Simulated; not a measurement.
Program: an electronic-structure code. Geometries: PBE0-D4/def2-TZVP. ΔE: electronic, gas phase. CCSD(T)/CBS is the MP2 limit (def2-TZVPP, def2-QZVPP) plus CCSD(T) − MP2 in def2-TZVPP, frozen cores. This one scheme is used for every species. DFT in def2-TZVPP. B3LYP here is the variant with VWN-RPA as its local correlation; programs differ in this. HSE06 is defined as in plane-wave codes. One conformer a species, not always the lowest.

Reaction (hydrogenolysis of a C–Al bond): `[AlH2][CH2][SiH2]CCl` + H₂ → `C[SiH2]CCl` + `[AlH3]`

| level | ΔE (kJ/mol) |
| --- | --- |
| PBE-D4 | -0.3 |
| PBE0-D4 | -4.0 |
| B3LYP-D4 | -7.4 |
| r2SCAN0-D4 | -3.5 |
| ωB97X-V | -9.0 |
| B2PLYP | -10.5 |
| PBE-QIDH | -5.4 |
| HSE06 | -8.9 |

(1) What does CCSD(T)/CBS give? (Estimate.)

(2) What do rigid-rotor, harmonic-oscillator terms from PBE0-D4/def2-TZVP frequencies (298.15 K, 1 bar) make of the CCSD(T)/CBS value? (An estimate is asked.)

Largest T1 diagnostic among the species: 0.010.

## Answers

(1) The calculation gave: -2.5 kJ/mol. The listed levels differ from it by 2.2, -1.5, -4.9, -1.0, -6.5, -8.0, -2.9, -6.4 kJ/mol.

(2) The program gave: ΔZPE = +13.8 kJ/mol, ΔH = +6.8 kJ/mol, ΔS = 12 J/(mol·K), ΔG = +3.1 kJ/mol. Modes under 50 cm⁻¹ make the entropy rough.

From PBE to PBE0 (25 % exact exchange), in def2-TZVPP and without D4, ΔE moves by −3.2 kJ/mol. The D4 term adds +9.2 kJ/mol with B3LYP and +5.2 kJ/mol with PBE0; it sums over pairs of atoms, weighted by their polarisabilities, and B3LYP, whose exchange is more repulsive, gets the larger term.

CCSD(T)/CBS has its own doubt, a few kJ/mol and more with outer-core shells, so smaller differences from it don't rank the levels.

Wall times of runs on species here (2 to 13 atoms): PBE-D4/def2-TZVPP single point (4 runs), 0.1 to 9.6 s each; r2SCAN0-D4/def2-TZVPP single point (4 runs), 0.15 to 17 s each; PBE0-D4/def2-TZVP relaxation (4 runs), 0.15 s to 2.6 min each; PBE0-D4/def2-TZVP vibrational analysis (4 runs), 0.15 s to 8.9 min each. They ran on 2 to 4 threads of AMD EPYC 7571 or Arm Neoverse V2 (where recorded). Some hosts were shared, and the program was a development build.
